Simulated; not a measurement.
Isoelectronic series with 13 electrons, all held in the configuration [Ne] 3s2 3p1, which need not be the ground one along the series. Method: Dirac Kohn-Sham, PBE, spin-unpolarised, spherical densities, point nucleus; open shells are shared between the two j in proportion to 2j + 1; computed with a radial shooting solver on a logarithmic mesh with Libxc functionals. Total energies (hartree) and orbital eigenvalues (eV) (* marks an orbital that is empty in some or all of the ions):

[
 {"ion": "Db92+", "E (hartree)": "-26882.4207", "4s1/2*": "-8835.743", "3d5/2*": "-13450.22", "3d3/2*": "-13882.54", "3p3/2": "-14208.48", "3p1/2": "-16370.66", "3s1/2": "-16687.15", "2p3/2": "-32789.29"},
 {"ion": "Bh94+", "E (hartree)": "-28208.2310", "4s1/2*": "-9287.015", "3d5/2*": "-14034.80", "3d3/2*": "-14505.29", "3p3/2": "-14839.06", "3p1/2": "-17239.18", "3s1/2": "-17570.68", "2p3/2": "-34194.24"},
 {"ion": "Mt96+", "E (hartree)": "-29594.8422", "4s1/2*": "-9757.381", "3d5/2*": "-14632.11", "3d3/2*": "-15143.35", "3p3/2": "-15484.95", "3p1/2": "-18148.84", "3s1/2": "-18496.47", "2p3/2": "-35630.86"},
 {"ion": "Rg98+", "E (hartree)": "-31047.6884", "4s1/2*": "-10248.26", "3d5/2*": "-15242.18", "3d3/2*": "-15796.85", "3p3/2": "-16146.29", "3p1/2": "-19103.16", "3s1/2": "-19468.19", "2p3/2": "-37099.25"},
 {"ion": "Mc102+", "E (hartree)": "-34179.3580", "4s1/2*": "-11298.54", "3d5/2*": "-16500.62", "3d3/2*": "-17150.72", "3p3/2": "-17515.75", "3p1/2": "-21163.11", "3s1/2": "-21567.70", "2p3/2": "-40131.67"},
 {"ion": "Ts104+", "E (hartree)": "-35875.6400", "4s1/2*": "-11862.34", "3d5/2*": "-17148.99", "3d3/2*": "-17851.35", "3p3/2": "-18224.09", "3p1/2": "-22279.74", "3s1/2": "-22707.08", "2p3/2": "-41695.76"}
]

Timing: 6 timed runs behind this needed 0.06 to 3.7 s of wall time each (median 0.08 s), on one thread of Intel Xeon Platinum 8488C. The hosts were shared, so the times are rough.
